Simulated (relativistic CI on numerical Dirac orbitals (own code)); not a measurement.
# Energy levels of Bh⁺

Calculated at this level of theory: Dirac-Coulomb-Breit CI, orbitals from a KLI potential per configuration, a model potential for QED, valence Slater integrals scaled by 0.85, P86 correlation energy added to each configuration (own radial code, finite nucleus).

Configuration list (outside the closed core [Rn] 5f14): 6d⁴7s², 6d⁵7s, 6d⁶, 6d⁴7s7p, 6d³7s²7p, 6d⁵7p, 6d⁴7s7d, 6d³7s²6f, 6d⁵7d, 6d³7s²8s, 6d⁴7s8s, 6d³7s²8p, 6d⁵6f, 6d⁵8s, 6d³7s²7d, 6d³7s²9s, 6d⁴7s8p, 6d³7s²8d, 6d³7s²9p, 6d³7s²5g, 6d⁴7s6f, 6d³7s²7f, 6d³7s²10s, 6d⁴7s9s, 6d³7s²10p, 6d⁴7p7d, 6d³7s²8f, 6d²7s²6f8s, 6d²7s²7p8s, 6d²7s²7p², 6d²7s7p³, 6d7s²7p³, 6d²7s7p²7d, 6d7s²6f7p², 6d7s²7p²8s. Double excitations out of closed p, d and f shells are left out; levels of such configurations are missing from the list, as are those of other unlisted configurations, and high levels can miss mixing partners.

The lowest level is 6d⁴7s² ⁵D0, with 42 % of that term; Hund's rules for 6d⁴7s² give ⁵D with J = 0, in agreement.

```
No.    Configuration  Term  J  E (cm⁻¹)   %           jj configuration (%)
  1           6d⁴7s²    ⁵D  0       0.0  42                   6d3/2^4 (81)
  2        6d⁵(6S)7s    ⁷S  3    5165.3  84        6d3/2^3 6d5/2^2 7s (41)
  3           6d⁴7s²    ⁵D  1    5971.3  68             6d3/2^3 6d5/2 (79)
  4           6d⁴7s²    ⁵D  2    9542.5  69           6d3/2^2 6d5/2^2 (40)
  5           6d⁴7s²    ⁵D  3   11806.6  57             6d3/2^3 6d5/2 (37)
  6           6d⁴7s²    ⁵D  4   13251.3  38             6d3/2^3 6d5/2 (56)
  7           6d⁴7s²    ⁵D  0   15981.4  39           6d3/2^2 6d5/2^2 (72)
  8        6d⁵(2D)7s    ³D  3   18073.8  15                  6d5/2 7s (34)
  9           6d⁴7s²    ³D  2   18299.0  25                  6d5/2 7s (40)
 10           6d⁴7s²    ³H  4   19599.8  30           6d3/2^2 6d5/2^2 (32)
 11           6d⁴7s²    ³D  1   21838.8  33           6d3/2^2 6d5/2^2 (62)
 12           6d⁴7s²    ³G  3   22637.4  44           6d3/2^2 6d5/2^2 (62)
 13           6d⁴7s²    ³F  2   23089.0  45           6d3/2^2 6d5/2^2 (43)
 14           6d⁴7s²    ³H  5   24989.4  37           6d3/2^2 6d5/2^2 (71)
 15           6d⁴7s²    ³G  4   25726.0  29           6d3/2^2 6d5/2^2 (56)
 16        6d⁵(4G)7s    ⁵G  2   25786.2  47        6d3/2^3 6d5/2^2 7s (41)
 17  6d⁴(5D)7s<6D>7p   ⁷F°  0   26521.3  50          6d3/2^4 7s 7p1/2 (61)
 18        6d⁵(4D)7s    ⁵D  1   26895.5  29        6d3/2^3 6d5/2^2 7s (49)
 19        6d⁵(4G)7s    ⁵G  4   27066.4  46        6d3/2^3 6d5/2^2 7s (45)
 20        6d⁵(4G)7s    ⁵G  3   27153.3  69        6d3/2^2 6d5/2^3 7s (45)
 21        6d⁵(4G)7s    ⁵G  6   27317.0  77        6d3/2^3 6d5/2^2 7s (60)
 22        6d⁵(4P)7s    ⁵P  2   27368.8  40        6d3/2^3 6d5/2^2 7s (56)
 23  6d⁴(5D)7s<6D>7p   ⁷F°  1   27768.4  23          6d3/2^4 7s 7p1/2 (48)
 24           6d⁴7s²    ³F  3   28086.3  38           6d3/2^2 6d5/2^2 (39)
 25        6d⁵(4G)7s    ⁵G  5   28224.2  74        6d3/2^2 6d5/2^3 7s (42)
 26           6d⁴7s²    ³F  4   28545.4  32           6d3/2^2 6d5/2^2 (39)
 27           6d⁴7s²    ³H  6   29353.8  58           6d3/2^2 6d5/2^2 (86)
 28  6d⁴(5D)7s<6D>7p   ⁷F°  1   29838.7  30    6d3/2^3 6d5/2 7s 7p1/2 (72)
 29           6d⁴7s²    ⁵D  3   30279.0  20             6d3/2 6d5/2^3 (43)
 30           6d⁴7s²    ³P  0   30279.8  26             6d3/2 6d5/2^3 (33)
 31        6d⁵(4P)7s    ⁵P  1   31120.0  46             6d3/2 6d5/2^3 (32)
 32  6d⁴(5D)7s<6D>7p   ⁷F°  2   31947.0  26             6d3/2^3 7p1/2 (41)
 33        6d⁵(6S)7s    ⁵S  2   32047.8  34        6d3/2^3 6d5/2^2 7s (38)
 34        6d³(4F)7p   ⁵G°  2   32511.0  28             6d3/2^3 7p1/2 (37)
 35           6d⁴7s²    ³H  5   32978.6  41             6d3/2 6d5/2^3 (50)
 36        6d⁵(4G)7s    ⁵G  4   33363.3  23        6d3/2^2 6d5/2^3 7s (44)
 37           6d⁴7s²    ³P  2   33755.7  40           6d3/2^2 6d5/2^2 (52)
 38        6d⁵(4D)7s    ⁵D  0   34960.0  52        6d3/2^2 6d5/2^3 7s (56)
 39        6d⁵(4D)7s    ⁵D  4   35092.0  18             6d3/2 6d5/2^3 (40)
 40        6d⁵(4D)7s    ⁵D  3   35257.6  22        6d3/2^3 6d5/2^2 7s (46)
 41  6d⁴(5D)7s<6D>7p   ⁵P°  2   35493.0  27  6d3/2^2 6d5/2^2 7s 7p1/2 (44)
 42        6d⁵(4D)7s    ⁵D  1   35570.7  38        6d3/2^2 6d5/2^3 7s (50)
 43  6d⁴(5D)7s<6D>7p   ⁷F°  3   35656.4  45  6d3/2^2 6d5/2^2 7s 7p1/2 (40)
 44        6d⁵(4P)7s    ⁵P  2   35762.0  35        6d3/2^2 6d5/2^3 7s (48)
 45           6d⁴7s²    ¹F  3   36311.3  26        6d3/2^3 6d5/2^2 7s (35)
```

Energies count from the lowest computed level; ° marks odd parity. Percentages are summed over parent terms; the parents shown are those of the largest component, closed shells are left out there, and <> holds an intermediate term. Filled j subshells are mostly left out of the jj labels.

The mean weight of the leading LS term, summed over parents, in these 45 levels is 40 %, and that of the leading jj configuration (from the same eigenvectors) 49 %.

Correlation outside the listed configurations is missing or only estimated: errors of thousands of cm⁻¹ between configurations and terms are usual at this charge. Rates and lifetimes follow the computed energies and can be off by large factors. The fine structure of a lone outer electron comes out too small, for d and f at times inverted, and misplaced configurations move strength between like terms.

LS names give the leading component of a level, which can be under half, so a name can repeat, a term be missing and a line seem to break the LS rules.

The calculation behind this took 30 s on one thread of Arm Neoverse N1. The host was shared with other jobs, which can slow a run.
